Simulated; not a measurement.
**Molecular dynamics of CH5B2N**

input.yaml

```yaml
crystal:
  periodic: [false, false, false]
  atoms:
    - { symbol: "N", position_ang: [-0.631464, 1.193646, -0.963676] }
    - { symbol: B, position_ang: [0.171717, 0.340143, -0.236976] }
    - { symbol: B, position_ang: [1.22937, -0.780375, 0.007171] }
    - { symbol: C, position_ang: [-0.078983, -0.792629, 0.852834] }
    - { symbol: H, position_ang: [-0.369559, 1.624929, -1.84525] }
    - { symbol: H, position_ang: [-1.430035, 1.704778, -0.516956] }
    - { symbol: H, position_ang: [2.301774, -1.136591, 0.307506] }
    - { symbol: H, position_ang: [-1.054246, -1.229141, 0.449162] }
    - { symbol: H, position_ang: [-0.040584, -0.961426, 1.94698] }
basis:
  gaussian: { orbitals: STO-3G }
hamiltonian:
  xc: pbe0
md:
  timestep: 1.0
  n_steps: 266
  ensemble: nve
  temperature: 400.0
  initial_velocities: maxwell_boltzmann
  seed: 961818
  masses: [{ species: H, mass: 2.014 }]
```

Launched with:

```bash
$ dft run input.yaml --threads 1 --pin off --max-ram 2048MiB --backend cpu --events-out ev --progress --plain --runs-dir out
```

It goes on from the last frame of an earlier run, with new velocities.

Output, in part (one step line in 3, the closing report, with atoms numbered from 0):

```
md step     0: t =     0.00 fs  T =   400.0 K  F+E_penalty+E_count = -3905.12429176 eV  E_kin = 0.361928 eV  conserved = -3904.76236376 eV  (23 SCF iters)
md step     3: t =     3.00 fs  T =   257.0 K  F+E_penalty+E_count = -3904.99114094 eV  E_kin = 0.232561 eV  conserved = -3904.75857965 eV  (27 SCF iters)
md step     6: t =     6.00 fs  T =   196.6 K  F+E_penalty+E_count = -3904.93688248 eV  E_kin = 0.177923 eV  conserved = -3904.75895905 eV  (27 SCF iters)
md step     9: t =     9.00 fs  T =   190.6 K  F+E_penalty+E_count = -3904.93148740 eV  E_kin = 0.172438 eV  conserved = -3904.75904989 eV  (26 SCF iters)
md step    12: t =    12.00 fs  T =   231.9 K  F+E_penalty+E_count = -3904.97147805 eV  E_kin = 0.209870 eV  conserved = -3904.76160836 eV  (26 SCF iters)
md step    15: t =    15.00 fs  T =   216.4 K  F+E_penalty+E_count = -3904.95502472 eV  E_kin = 0.195820 eV  conserved = -3904.75920456 eV  (26 SCF iters)
md step    18: t =    18.00 fs  T =   208.3 K  F+E_penalty+E_count = -3904.94721449 eV  E_kin = 0.188473 eV  conserved = -3904.75874145 eV  (26 SCF iters)
md step    21: t =    21.00 fs  T =   254.5 K  F+E_penalty+E_count = -3904.98938443 eV  E_kin = 0.230268 eV  conserved = -3904.75911646 eV  (26 SCF iters)
md step    24: t =    24.00 fs  T =   363.0 K  F+E_penalty+E_count = -3905.09091151 eV  E_kin = 0.328426 eV  conserved = -3904.76248502 eV  (26 SCF iters)
md step    27: t =    27.00 fs  T =   328.2 K  F+E_penalty+E_count = -3905.05534250 eV  E_kin = 0.296918 eV  conserved = -3904.75842457 eV  (27 SCF iters)
md step    30: t =    30.00 fs  T =   345.2 K  F+E_penalty+E_count = -3905.07300198 eV  E_kin = 0.312310 eV  conserved = -3904.76069168 eV  (27 SCF iters)
md step    33: t =    33.00 fs  T =   273.5 K  F+E_penalty+E_count = -3905.00572461 eV  E_kin = 0.247512 eV  conserved = -3904.75821298 eV  (27 SCF iters)
md step    36: t =    36.00 fs  T =   332.0 K  F+E_penalty+E_count = -3905.06294899 eV  E_kin = 0.300427 eV  conserved = -3904.76252182 eV  (27 SCF iters)
md step    39: t =    39.00 fs  T =   231.9 K  F+E_penalty+E_count = -3904.96799292 eV  E_kin = 0.209853 eV  conserved = -3904.75814005 eV  (27 SCF iters)
md step    42: t =    42.00 fs  T =   224.6 K  F+E_penalty+E_count = -3904.96356282 eV  E_kin = 0.203203 eV  conserved = -3904.76035967 eV  (27 SCF iters)
md step    45: t =    45.00 fs  T =   172.2 K  F+E_penalty+E_count = -3904.91394110 eV  E_kin = 0.155831 eV  conserved = -3904.75811036 eV  (27 SCF iters)
md step    48: t =    48.00 fs  T =   272.2 K  F+E_penalty+E_count = -3905.00715775 eV  E_kin = 0.246334 eV  conserved = -3904.76082366 eV  (27 SCF iters)
md step    51: t =    51.00 fs  T =   338.1 K  F+E_penalty+E_count = -3905.06655853 eV  E_kin = 0.305964 eV  conserved = -3904.76059457 eV  (27 SCF iters)
md step    54: t =    54.00 fs  T =   297.6 K  F+E_penalty+E_count = -3905.02817912 eV  E_kin = 0.269252 eV  conserved = -3904.75892671 eV  (27 SCF iters)
md step    57: t =    57.00 fs  T =   295.6 K  F+E_penalty+E_count = -3905.02809239 eV  E_kin = 0.267481 eV  conserved = -3904.76061124 eV  (26 SCF iters)
md step    60: t =    60.00 fs  T =   235.2 K  F+E_penalty+E_count = -3904.97102421 eV  E_kin = 0.212859 eV  conserved = -3904.75816559 eV  (27 SCF iters)
md step    63: t =    63.00 fs  T =   323.9 K  F+E_penalty+E_count = -3905.05486807 eV  E_kin = 0.293041 eV  conserved = -3904.76182693 eV  (27 SCF iters)
md step    66: t =    66.00 fs  T =   282.7 K  F+E_penalty+E_count = -3905.01397701 eV  E_kin = 0.255814 eV  conserved = -3904.75816317 eV  (26 SCF iters)
md step    69: t =    69.00 fs  T =   349.5 K  F+E_penalty+E_count = -3905.07762189 eV  E_kin = 0.316280 eV  conserved = -3904.76134224 eV  (27 SCF iters)
md step    72: t =    72.00 fs  T =   241.4 K  F+E_penalty+E_count = -3904.97642274 eV  E_kin = 0.218443 eV  conserved = -3904.75797963 eV  (27 SCF iters)
md step    75: t =    75.00 fs  T =   269.8 K  F+E_penalty+E_count = -3905.00601142 eV  E_kin = 0.244146 eV  conserved = -3904.76186561 eV  (27 SCF iters)
md step    78: t =    78.00 fs  T =   210.5 K  F+E_penalty+E_count = -3904.94875835 eV  E_kin = 0.190460 eV  conserved = -3904.75829835 eV  (26 SCF iters)
md step    81: t =    81.00 fs  T =   238.7 K  F+E_penalty+E_count = -3904.97616981 eV  E_kin = 0.215998 eV  conserved = -3904.76017150 eV  (27 SCF iters)
md step    84: t =    84.00 fs  T =   218.6 K  F+E_penalty+E_count = -3904.95592655 eV  E_kin = 0.197787 eV  conserved = -3904.75813925 eV  (27 SCF iters)
md step    87: t =    87.00 fs  T =   286.6 K  F+E_penalty+E_count = -3905.02037890 eV  E_kin = 0.259278 eV  conserved = -3904.76110085 eV  (27 SCF iters)
md step    90: t =    90.00 fs  T =   305.7 K  F+E_penalty+E_count = -3905.03571760 eV  E_kin = 0.276593 eV  conserved = -3904.75912473 eV  (27 SCF iters)
md step    93: t =    93.00 fs  T =   352.3 K  F+E_penalty+E_count = -3905.07924710 eV  E_kin = 0.318801 eV  conserved = -3904.76044599 eV  (27 SCF iters)
md step    96: t =    96.00 fs  T =   300.3 K  F+E_penalty+E_count = -3905.02940126 eV  E_kin = 0.271711 eV  conserved = -3904.75768976 eV  (27 SCF iters)
md step    99: t =    99.00 fs  T =   334.3 K  F+E_penalty+E_count = -3905.06453625 eV  E_kin = 0.302519 eV  conserved = -3904.76201678 eV  (27 SCF iters)
md step   102: t =   102.00 fs  T =   288.1 K  F+E_penalty+E_count = -3905.01865901 eV  E_kin = 0.260677 eV  conserved = -3904.75798211 eV  (27 SCF iters)
md step   105: t =   105.00 fs  T =   352.0 K  F+E_penalty+E_count = -3905.08039750 eV  E_kin = 0.318466 eV  conserved = -3904.76193161 eV  (26 SCF iters)
md step   108: t =   108.00 fs  T =   187.9 K  F+E_penalty+E_count = -3904.92619743 eV  E_kin = 0.170051 eV  conserved = -3904.75614624 eV  (27 SCF iters)
md step   111: t =   111.00 fs  T =   246.2 K  F+E_penalty+E_count = -3904.98668411 eV  E_kin = 0.222811 eV  conserved = -3904.76387354 eV  (27 SCF iters)
md step   114: t =   114.00 fs  T =   114.0 K  F+E_penalty+E_count = -3904.85877013 eV  E_kin = 0.103171 eV  conserved = -3904.75559943 eV  (27 SCF iters)
md step   117: t =   117.00 fs  T =   293.1 K  F+E_penalty+E_count = -3905.02795651 eV  E_kin = 0.265169 eV  conserved = -3904.76278766 eV  (27 SCF iters)
md step   120: t =   120.00 fs  T =   213.1 K  F+E_penalty+E_count = -3904.94906209 eV  E_kin = 0.192825 eV  conserved = -3904.75623742 eV  (27 SCF iters)
md step   123: t =   123.00 fs  T =   341.8 K  F+E_penalty+E_count = -3905.07246117 eV  E_kin = 0.309299 eV  conserved = -3904.76316248 eV  (27 SCF iters)
md step   126: t =   126.00 fs  T =   279.6 K  F+E_penalty+E_count = -3905.01038119 eV  E_kin = 0.252953 eV  conserved = -3904.75742781 eV  (27 SCF iters)
md step   129: t =   129.00 fs  T =   380.1 K  F+E_penalty+E_count = -3905.10550930 eV  E_kin = 0.343932 eV  conserved = -3904.76157712 eV  (27 SCF iters)
md step   132: t =   132.00 fs  T =   319.4 K  F+E_penalty+E_count = -3905.04757649 eV  E_kin = 0.288959 eV  conserved = -3904.75861732 eV  (27 SCF iters)
md step   135: t =   135.00 fs  T =   270.2 K  F+E_penalty+E_count = -3905.00486299 eV  E_kin = 0.244439 eV  conserved = -3904.76042353 eV  (27 SCF iters)
md step   138: t =   138.00 fs  T =   232.6 K  F+E_penalty+E_count = -3904.97009170 eV  E_kin = 0.210506 eV  conserved = -3904.75958574 eV  (27 SCF iters)
md step   141: t =   141.00 fs  T =   224.6 K  F+E_penalty+E_count = -3904.96179837 eV  E_kin = 0.203239 eV  conserved = -3904.75855951 eV  (27 SCF iters)
md step   144: t =   144.00 fs  T =   288.0 K  F+E_penalty+E_count = -3905.02116087 eV  E_kin = 0.260559 eV  conserved = -3904.76060137 eV  (27 SCF iters)
md step   147: t =   147.00 fs  T =   231.9 K  F+E_penalty+E_count = -3904.96884733 eV  E_kin = 0.209873 eV  conserved = -3904.75897449 eV  (26 SCF iters)
md step   150: t =   150.00 fs  T =   270.7 K  F+E_penalty+E_count = -3905.00562256 eV  E_kin = 0.244972 eV  conserved = -3904.76065081 eV  (27 SCF iters)
md step   153: t =   153.00 fs  T =   250.1 K  F+E_penalty+E_count = -3904.98513675 eV  E_kin = 0.226275 eV  conserved = -3904.75886219 eV  (26 SCF iters)
md step   156: t =   156.00 fs  T =   307.5 K  F+E_penalty+E_count = -3905.03879804 eV  E_kin = 0.278262 eV  conserved = -3904.76053597 eV  (27 SCF iters)
md step   159: t =   159.00 fs  T =   302.9 K  F+E_penalty+E_count = -3905.03314813 eV  E_kin = 0.274089 eV  conserved = -3904.75905880 eV  (26 SCF iters)
md step   162: t =   162.00 fs  T =   306.3 K  F+E_penalty+E_count = -3905.03697283 eV  E_kin = 0.277117 eV  conserved = -3904.75985606 eV  (27 SCF iters)
md step   165: t =   165.00 fs  T =   335.9 K  F+E_penalty+E_count = -3905.06407963 eV  E_kin = 0.303921 eV  conserved = -3904.76015905 eV  (27 SCF iters)
md step   168: t =   168.00 fs  T =   337.8 K  F+E_penalty+E_count = -3905.06528531 eV  E_kin = 0.305616 eV  conserved = -3904.75966974 eV  (27 SCF iters)
md step   171: t =   171.00 fs  T =   310.2 K  F+E_penalty+E_count = -3905.04036841 eV  E_kin = 0.280667 eV  conserved = -3904.75970142 eV  (25 SCF iters)
md step   174: t =   174.00 fs  T =   226.7 K  F+E_penalty+E_count = -3904.96520390 eV  E_kin = 0.205156 eV  conserved = -3904.76004741 eV  (27 SCF iters)
md step   177: t =   177.00 fs  T =   178.1 K  F+E_penalty+E_count = -3904.91927259 eV  E_kin = 0.161153 eV  conserved = -3904.75811996 eV  (26 SCF iters)
md step   180: t =   180.00 fs  T =   266.0 K  F+E_penalty+E_count = -3905.00234902 eV  E_kin = 0.240673 eV  conserved = -3904.76167614 eV  (26 SCF iters)
md step   183: t =   183.00 fs  T =   230.4 K  F+E_penalty+E_count = -3904.96582345 eV  E_kin = 0.208450 eV  conserved = -3904.75737319 eV  (27 SCF iters)
md step   186: t =   186.00 fs  T =   283.4 K  F+E_penalty+E_count = -3905.01888600 eV  E_kin = 0.256449 eV  conserved = -3904.76243742 eV  (26 SCF iters)
md step   189: t =   189.00 fs  T =   147.1 K  F+E_penalty+E_count = -3904.88924655 eV  E_kin = 0.133078 eV  conserved = -3904.75616854 eV  (27 SCF iters)
md step   192: t =   192.00 fs  T =   314.8 K  F+E_penalty+E_count = -3905.04763753 eV  E_kin = 0.284862 eV  conserved = -3904.76277541 eV  (27 SCF iters)
md step   195: t =   195.00 fs  T =   273.6 K  F+E_penalty+E_count = -3905.00283778 eV  E_kin = 0.247515 eV  conserved = -3904.75532228 eV  (25 SCF iters)
md step   198: t =   198.00 fs  T =   447.8 K  F+E_penalty+E_count = -3905.16952817 eV  E_kin = 0.405206 eV  conserved = -3904.76432203 eV  (26 SCF iters)
md step   201: t =   201.00 fs  T =   285.9 K  F+E_penalty+E_count = -3905.01538218 eV  E_kin = 0.258692 eV  conserved = -3904.75668978 eV  (25 SCF iters)
md step   204: t =   204.00 fs  T =   338.3 K  F+E_penalty+E_count = -3905.06869954 eV  E_kin = 0.306122 eV  conserved = -3904.76257737 eV  (26 SCF iters)
md step   207: t =   207.00 fs  T =   191.8 K  F+E_penalty+E_count = -3904.93066245 eV  E_kin = 0.173587 eV  conserved = -3904.75707564 eV  (27 SCF iters)
md step   210: t =   210.00 fs  T =   208.8 K  F+E_penalty+E_count = -3904.95017176 eV  E_kin = 0.188886 eV  conserved = -3904.76128596 eV  (27 SCF iters)
md step   213: t =   213.00 fs  T =   178.0 K  F+E_penalty+E_count = -3904.91908091 eV  E_kin = 0.161017 eV  conserved = -3904.75806399 eV  (28 SCF iters)
md step   216: t =   216.00 fs  T =   253.4 K  F+E_penalty+E_count = -3904.99001711 eV  E_kin = 0.229304 eV  conserved = -3904.76071321 eV  (27 SCF iters)
md step   219: t =   219.00 fs  T =   299.4 K  F+E_penalty+E_count = -3905.02996633 eV  E_kin = 0.270866 eV  conserved = -3904.75910052 eV  (27 SCF iters)
md step   222: t =   222.00 fs  T =   296.6 K  F+E_penalty+E_count = -3905.02781154 eV  E_kin = 0.268390 eV  conserved = -3904.75942127 eV  (27 SCF iters)
md step   225: t =   225.00 fs  T =   317.6 K  F+E_penalty+E_count = -3905.04732897 eV  E_kin = 0.287409 eV  conserved = -3904.75991971 eV  (27 SCF iters)
md step   228: t =   228.00 fs  T =   350.4 K  F+E_penalty+E_count = -3905.07769829 eV  E_kin = 0.317061 eV  conserved = -3904.76063697 eV  (27 SCF iters)
md step   231: t =   231.00 fs  T =   351.8 K  F+E_penalty+E_count = -3905.07643943 eV  E_kin = 0.318292 eV  conserved = -3904.75814742 eV  (27 SCF iters)
md step   234: t =   234.00 fs  T =   377.5 K  F+E_penalty+E_count = -3905.10355080 eV  E_kin = 0.341574 eV  conserved = -3904.76197631 eV  (27 SCF iters)
md step   237: t =   237.00 fs  T =   238.2 K  F+E_penalty+E_count = -3904.97336708 eV  E_kin = 0.215543 eV  conserved = -3904.75782442 eV  (27 SCF iters)
md step   240: t =   240.00 fs  T =   266.6 K  F+E_penalty+E_count = -3905.00303169 eV  E_kin = 0.241256 eV  conserved = -3904.76177548 eV  (27 SCF iters)
md step   243: t =   243.00 fs  T =   155.2 K  F+E_penalty+E_count = -3904.89724323 eV  E_kin = 0.140433 eV  conserved = -3904.75681071 eV  (27 SCF iters)
md step   246: t =   246.00 fs  T =   263.4 K  F+E_penalty+E_count = -3905.00038235 eV  E_kin = 0.238334 eV  conserved = -3904.76204884 eV  (27 SCF iters)
md step   249: t =   249.00 fs  T =   184.6 K  F+E_penalty+E_count = -3904.92398557 eV  E_kin = 0.167019 eV  conserved = -3904.75696681 eV  (23 SCF iters)
md step   252: t =   252.00 fs  T =   299.4 K  F+E_penalty+E_count = -3905.03286764 eV  E_kin = 0.270875 eV  conserved = -3904.76199305 eV  (27 SCF iters)
md step   255: t =   255.00 fs  T =   271.9 K  F+E_penalty+E_count = -3905.00486626 eV  E_kin = 0.246055 eV  conserved = -3904.75881095 eV  (27 SCF iters)
md step   258: t =   258.00 fs  T =   326.1 K  F+E_penalty+E_count = -3905.05431139 eV  E_kin = 0.295033 eV  conserved = -3904.75927859 eV  (26 SCF iters)
md step   261: t =   261.00 fs  T =   363.9 K  F+E_penalty+E_count = -3905.09068230 eV  E_kin = 0.329221 eV  conserved = -3904.76146113 eV  (27 SCF iters)
md step   264: t =   264.00 fs  T =   281.7 K  F+E_penalty+E_count = -3905.01381494 eV  E_kin = 0.254907 eV  conserved = -3904.75890828 eV  (26 SCF iters)
md step   266: t =   266.00 fs  T =   308.1 K  F+E_penalty+E_count = -3905.04086718 eV  E_kin = 0.278772 eV  conserved = -3904.76209494 eV  (23 SCF iters)
Total energy: -3905.04088471 eV, -143.5076055814 hartree
Atom 0 at    -0.594567     1.215414    -0.940070 Å, force    -1.160082    -0.023488     1.230659 eV/Å
Atom 1 at     0.129987     0.283631    -0.248506 Å, force    -1.557791     1.042970     0.062229 eV/Å
Atom 2 at     1.227679    -0.730427     0.009192 Å, force     0.463347    -1.884503     1.145944 eV/Å
Atom 3 at    -0.081289    -0.825094     0.873874 Å, force     0.254086     1.054253    -1.744999 eV/Å
Atom 4 at    -0.253895     1.732852    -1.743251 Å, force     0.509356     0.378520    -1.240096 eV/Å
Atom 5 at    -1.534415     1.587740    -0.651290 Å, force     0.551134    -0.220774     0.032793 eV/Å
Atom 6 at     2.302550    -1.150989     0.078949 Å, force     0.415607     0.091938     0.139598 eV/Å
Atom 7 at    -0.955014    -1.362009     0.463830 Å, force     0.185171    -0.132178     0.140999 eV/Å
Atom 8 at    -0.161671    -0.727593     1.954585 Å, force     0.339173    -0.306738     0.232872 eV/Å
Dipole moment:    -0.368728     0.388062    -0.222258 e Å
```

All steps were run. The conserved energy stayed within 0.8 meV per atom of its start (net change 0.03 meV per atom), so the integration is sound. A run of 0.27 ps of so small a system gives no equilibrium averages. Limits of this set-up: minimal basis.

The same pairs are bonded in the first frame and the last. Pairs count as bonded within 1.25 times the sum of covalent radii (0.12 Å more for H–H).

Last frame:

```xyz
9
Properties=species:S:1:pos:R:3
N -0.595 1.215 -0.940
B 0.130 0.284 -0.248
B 1.228 -0.730 0.009
C -0.081 -0.825 0.874
H -0.254 1.733 -1.743
H -1.534 1.588 -0.651
H 2.303 -1.151 0.079
H -0.955 -1.362 0.464
H -0.162 -0.728 1.955
```

The run took 9.9 min on 1 thread of Intel(R) Xeon(R) Platinum 8259CL CPU @ 2.50GHz (Skylake/Cascade Lake), with other jobs on the host, peak memory 0.1 GiB.
